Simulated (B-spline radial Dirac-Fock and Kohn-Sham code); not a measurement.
**X-ray emission lines of Db⁸⁰⁺**

System: dubnium as Db⁸⁰⁺ in the configuration [Ar] 3d7 (predicted ground configuration).

Level of theory: Dirac-Fock (average of configuration) total-energy differences with a finite nucleus, the Breit interaction including its frequency dependence, and self-energy and vacuum-polarisation corrections; a radial finite-basis atomic code. A line energy is the difference of two single-hole energies; the list is a selection of electric-dipole transitions between resolved j subshells. Electron correlation is not included.

```tsv
line	energy (eV)	wavelength (Å)
Kβ1 (K-M3)	155350.9	0.079809
Kβ3 (K-M2)	153411.1	0.080818
Kα1 (K-L3)	137550.5	0.090137
Kα2 (K-L2)	130005.3	0.095369
Lβ3 (L1-M3)	26314.6	0.47116
Lβ4 (L1-M2)	24374.8	0.50866
Lη (L2-M1)	22987.7	0.53935
Lℓ (L3-M1)	15442.5	0.80288
```

Values without a named source are computed, but for edge energies of neutral atoms, which are taken from tables.
